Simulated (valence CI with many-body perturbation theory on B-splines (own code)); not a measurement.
**Cm55+: E2, M1 decay**

Calculated by valence CI with perturbative core correlation (CI+MBPT): five valence electrons over a frozen Dirac-Fock core [Kr], radial functions for each j: 7 s, 7 p, 8 d, 6 f, 4 g, 1 h, with the one-electron correlation potential Σ1 (screened to all orders), the two-electron term Σ2, the three-electron term Σ3, Breit, model QED; selected single and double excitations, second order for the rest (own B-spline code, finite nucleus).

No measured spectrum was set against this ion. As an estimate, large intervals hold to a few tenths of a per cent, small ones and those within an open d or f shell to about a per cent. The list stops below the first excitations out of the core. Only levels of the ground parity were solved; by the run's estimate the other parity begins above the list, which can be wrong where configurations are misplaced.

Lines 51 to 81 of 81 in falling wavelength, among levels below 1593100 cm⁻¹, chosen from the decays that carry over 1 % of a level's rate. Wavelengths and rates use the calculated energies. Electric multipoles are in the length gauge, E1 and E2 with the static RPA response of the core. Weak lines are less certain than strong ones. Lines between different terms over intervals too small for the method are left out, as are lines whose strength nearly cancels. The highest levels of a list are the least certain.

Levels are named by their leading jj configuration (3d3/2^4 stands for four electrons in 3d with j = 3/2), which in mixed levels can hold well under half, so a name can repeat and another be missing. Letters in brackets count levels of one name in rising energy.

```tsv
λ vac (nm)	Upper	Lower	Type	A (s⁻¹)	Branch %
16.60	(4d3/2^2 4d5/2^3) J=7/2 [c]	(4d3/2^3 4d5/2^2) J=7/2 [b]	M1	9.56e+05	41.0
16.35	(4d3/2^2 4d5/2^3) J=9/2 [b]	(4d3/2^3 4d5/2^2) J=11/2	M1	8.23e+05	18.6
16.21	(4d3/2^3 4d5/2^2) J=5/2 [b]	(4d3/2^4 4d5/2) J=5/2	M1	3.92e+04	72.9
16.21	(4d3/2^3 4d5/2^2) J=5/2 [b]	(4d3/2^4 4d5/2) J=5/2	E2	8.18e+03	15.2
16.18	(4d3/2^2 4d5/2^3) J=3/2 [c]	(4d3/2^3 4d5/2^2) J=3/2 [b]	M1	6.35e+05	48.3
16.12	(4d3/2^2 4d5/2^3) J=7/2 [c]	(4d3/2^3 4d5/2^2) J=5/2 [b]	M1	4.11e+05	17.6
16.07	(4d3/2^2 4d5/2^3) J=9/2 [b]	(4d3/2^3 4d5/2^2) J=7/2 [a]	M1	6.53e+05	14.8
15.87	(4d3/2^2 4d5/2^3) J=3/2 [b]	(4d3/2^3 4d5/2^2) J=3/2 [a]	M1	4.09e+05	21.9
15.87	(4d3/2^2 4d5/2^3) J=5/2 [c]	(4d3/2^3 4d5/2^2) J=3/2 [a]	M1	7.13e+05	14.6
15.84	(4d3/2^2 4d5/2^3) J=7/2 [b]	(4d3/2^3 4d5/2^2) J=7/2 [a]	M1	5.56e+04	3.9
15.75	(4d3/2^3 4d5/2^2) J=7/2 [b]	(4d3/2^4 4d5/2) J=5/2	M1	7.59e+04	99.0
15.69	(4d3/2^3 4d5/2^2) J=1/2	(4d3/2^4 4d5/2) J=5/2	E2	6.32e+03	59.8
15.68	(4d3/2^2 4d5/2^3) J=7/2 [c]	(4d3/2^3 4d5/2^2) J=9/2	M1	9.19e+05	39.4
15.67	(4d3/2^2 4d5/2^3) J=5/2 [c]	(4d3/2^3 4d5/2^2) J=7/2 [a]	M1	1.45e+06	29.7
15.61	(4d3/2^2 4d5/2^3) J=5/2 [d]	(4d3/2^3 4d5/2^2) J=3/2 [b]	M1	9.88e+05	49.0
15.60	(4d3/2^2 4d5/2^3) J=9/2 [c]	(4d3/2^3 4d5/2^2) J=7/2 [b]	M1	1.00e+06	79.3
15.56	(4d3/2^2 4d5/2^3) J=3/2 [a]	(4d3/2^3 4d5/2^2) J=5/2 [a]	M1	1.80e+06	25.6
15.17	(4d3/2^2 4d5/2^3) J=1/2 [b]	(4d3/2^3 4d5/2^2) J=3/2 [a]	M1	1.48e+06	44.1
14.50	(4d3/2^2 4d5/2^3) J=3/2 [b]	(4d3/2^3 4d5/2^2) J=5/2 [a]	M1	6.31e+04	3.4
14.31	(4d3/2^2 4d5/2^3) J=9/2 [c]	(4d3/2^3 4d5/2^2) J=11/2	M1	1.89e+05	15.0
14.28	(4d3/2^2 4d5/2^3) J=3/2 [c]	(4d3/2^3 4d5/2^2) J=1/2	M1	4.28e+05	32.6
14.09	(4d3/2^2 4d5/2^3) J=9/2 [c]	(4d3/2^3 4d5/2^2) J=7/2 [a]	M1	5.59e+04	4.4
13.90	(4d3/2^3 4d5/2^2) J=3/2 [b]	(4d3/2^4 4d5/2) J=5/2	M1	2.25e+05	93.4
13.90	(4d3/2^3 4d5/2^2) J=3/2 [b]	(4d3/2^4 4d5/2) J=5/2	E2	6.06e+03	2.5
13.88	(4d3/2^2 4d5/2^3) J=3/2 [c]	(4d3/2^3 4d5/2^2) J=5/2 [b]	M1	2.05e+05	15.7
13.84	(4d3/2^2 4d5/2^3) J=7/2 [c]	(4d3/2^3 4d5/2^2) J=5/2 [a]	M1	3.08e+04	1.3
13.78	(4d3/2^2 4d5/2^3) J=5/2 [d]	(4d3/2^3 4d5/2^2) J=7/2 [b]	M1	1.81e+05	9.0
13.45	(4d3/2^2 4d5/2^3) J=5/2 [d]	(4d3/2^3 4d5/2^2) J=5/2 [b]	M1	2.27e+04	1.1
12.72	(4d3/2^2 4d5/2^3) J=5/2 [d]	(4d3/2^3 4d5/2^2) J=3/2 [a]	M1	2.57e+05	12.8
12.59	(4d3/2^2 4d5/2^3) J=5/2 [d]	(4d3/2^3 4d5/2^2) J=7/2 [a]	M1	2.89e+05	14.3
11.83	(4d3/2^2 4d5/2^3) J=5/2 [d]	(4d3/2^3 4d5/2^2) J=5/2 [a]	M1	2.27e+05	11.3
```

The calculation behind this took 5.8 min of wall time on one thread of Intel Xeon Platinum 8259CL (Skylake/Cascade Lake). The host was shared with other jobs, which can slow a run.
